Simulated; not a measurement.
Start from `CC(I)CI` and change one atom or group to get `ICCI`.

PBE0-D4/def2-TZVP geometries, multiplicity 1. Each molecule was computed in one conformer, which needn't be the lowest.

Elements past krypton have def2 core potentials.

```json
{"property": "size of the dipole moment (ωB97M-V/def2-TZVPP) / D", "`CC(I)CI`": "0.58"}
{"property": "zero-point energy (PBE0-D4/def2-TZVP) / kJ/mol", "`CC(I)CI`": "220.8"}
{"property": "HOMO energy (ωB97M-V/def2-TZVPP) / eV", "`CC(I)CI`": "-9.58"}
{"property": "LUMO energy (PBE/def2-TZVPP) / eV", "`CC(I)CI`": "-2.41"}
{"property": "HOMO–LUMO gap (PBE/def2-TZVPP) / eV", "`CC(I)CI`": "3.89"}
{"property": "HOMO–LUMO gap (B3LYP/def2-TZVPP) / eV", "`CC(I)CI`": "5.44"}
```

**Question.** Give the same properties after the change, and the shifts. (Estimate.)

**Answer.** The program gave:
```
                                          property  `ICCI`  shift
size of the dipole moment (ωB97M-V/def2-TZVPP) / D    0.00  -0.58
    zero-point energy (PBE0-D4/def2-TZVP) / kJ/mol   147.0  -73.8
             HOMO energy (ωB97M-V/def2-TZVPP) / eV   -9.65  -0.07
                 LUMO energy (PBE/def2-TZVPP) / eV   -2.36   0.05
               HOMO–LUMO gap (PBE/def2-TZVPP) / eV    3.98   0.09
             HOMO–LUMO gap (B3LYP/def2-TZVPP) / eV    5.55   0.11
```

With PBE0 the HOMO falls by 0.05 eV and the LUMO rises by 0.06 eV, so the gap widens by about 0.11 eV. PBE moves the HOMO by -0.04 eV and ωB97M-V by -0.07 eV. The zero-point energy changes by -73.8 kJ/mol with -9 modes.

B3LYP here is the variant with VWN-RPA as its local correlation; programs differ in this.

Spin–orbit coupling is left out; it splits and shifts lone-pair levels of the heavy atoms by tenths of an eV.

Positive LUMOs are unbound, so they and the gaps depend on the basis.

Wall times of runs on species here (8 to 11 atoms): PBE0-D4/def2-TZVPP single point (2 runs), 1.7 to 3.2 s each on 2 to 4 threads, plus one NVIDIA H100 GPU for one of the runs; PBE0-D4/def2-TZVP vibrational analysis (2 runs), 33 s to 2.3 min each on 2 to 4 threads, plus one NVIDIA H100 GPU for one of the runs. They ran on AMD EPYC 7R13 or Intel Xeon 6975P-C. The hosts and some GPUs were shared, and the program was a development build.
